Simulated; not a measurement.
`[SiH3]C1(Cl)[SiH2][SiH2]1` + `[CH3][AlH][SiH2]S` → `[CH3][AlH][SiH2]S[SiH3]` + `ClC1[SiH2][SiH2]1`  (ligand exchange at the Si–C bond)

Program: an electronic-structure code. Geometries: PBE0-D4/def2-TZVP. ΔE: electronic, gas phase. CCSD(T)/CBS is the MP2 limit (def2-TZVPP, def2-QZVPP) plus CCSD(T) − MP2 in def2-TZVPP, frozen cores. DFT in def2-TZVPP. One conformer a species, not always the lowest. Close contacts that the SMILES don't draw, and that count in the energies: H···Si 1.61 Å in `[SiH3]C1(Cl)[SiH2][SiH2]1`; H···Al 1.98 Å in `[CH3][AlH][SiH2]S[SiH3]`; H···Si 1.61 Å in `ClC1[SiH2][SiH2]1`.

`[SiH3]C1(Cl)[SiH2][SiH2]1`:

Z-matrix (Å, degrees):
```
Si
Si 1 2.518
C 1 1.845 2 50.5
H 1 1.478 2 126.1 3 95.7
H 1 1.610 2 45.9 3 162.2
H 1 1.477 2 116.3 3 -106.7
H 2 1.531 1 77.3 3 102.6
Cl 3 1.798 1 112.8 2 111.1
Si 3 1.866 1 118.9 2 -116.8
H 9 1.487 3 108.4 1 33.8
H 9 1.487 3 110.3 1 153.5
H 9 1.485 3 110.3 1 -86.4
```

`[CH3][AlH][SiH2]S`:

Z-matrix (Å, degrees):
```
C
Al 1 1.952
H 1 1.092 2 113.7
H 1 1.095 2 110.5 3 121.7
H 1 1.096 2 110.1 3 -121.2
Si 2 2.462 1 120.8 3 2.6
H 2 1.591 1 120.1 3 -177.6
S 6 2.150 2 107.5 1 179.7
H 6 1.494 2 112.0 1 -59.4
H 6 1.494 2 112.0 1 58.9
H 8 1.344 6 96.5 2 -180.0
```

`[CH3][AlH][SiH2]S[SiH3]`:

```xyz
14

C     0.970    0.656   -2.037
Al    0.285    1.101   -0.258
Si   -1.907    0.092    0.315
S    -1.343   -1.962    0.841
Si    0.461   -1.274    1.662
H     0.553    1.349   -2.777
H     2.058    0.742   -2.092
H     0.688   -0.354   -2.346
H     0.886    2.278    0.628
H    -2.699    0.639    1.453
H    -2.855   -0.082   -0.822
H     0.304   -0.386    2.838
H     1.397   -2.385    1.959
H     1.202   -0.413    0.636
```

`ClC1[SiH2][SiH2]1`:

Z-matrix (Å, degrees):
```
Si
C 1 1.843
Si 1 2.529 2 50.1
H 1 1.478 2 116.4 3 -115.9
H 1 1.477 2 119.4 3 100.9
H 1 1.613 2 93.5 3 -13.1
Cl 2 1.780 1 114.7 3 114.5
H 2 1.086 1 116.7 3 -114.5
H 3 1.531 1 76.5 2 102.3
```

CCSD(T)/CBS gives -0.64 eV.

Q: Another level gave -0.73 eV. Which?
A. CCSD(T)/def2-TZVPP
B. HF/def2-TZVPP
C. ωB97M-V/def2-TZVPP
D. r2SCAN/def2-TZVPP

A: D. r2SCAN -0.73, CCSD(T)/def2-TZVPP -0.62, HF/def2-TZVPP -0.48, ωB97M-V -0.67 eV.

Largest T1 diagnostic among the species: 0.015.

In def2-TZVPP, CCSD(T) changes the Hartree–Fock value by −0.14 eV (the triples alone add −0.03 eV) and MP2 changes it by −0.15 eV.

CCSD(T)/CBS has its own doubt, a few kJ/mol and more with outer-core shells, so smaller differences from it don't rank the levels.

Wall-clock times of runs on species here (9 to 14 atoms): PBE0-D4/def2-TZVPP single point (4 runs), 3.2 to 5 s each; B97M-V/def2-TZVPP single point (2 runs), 8.5 to 14 s each; wB97M-V/def2-TZVPP single point (4 runs), 12 to 19 s each; PBE0-D4/def2-TZVP relaxation (4 runs), 42 to 85 s each; CCSD(T)/def2-TZVPP single point (4 runs), 89 s to 14 min each; PBE0-D4/def2-TZVP vibrational analysis (2 runs), 2.9 to 3.8 min each. They ran on 2 to 4 threads of Arm Neoverse V1 or Arm Neoverse V2 (where recorded). Some hosts were shared, so the times are rough. The program was a development build.
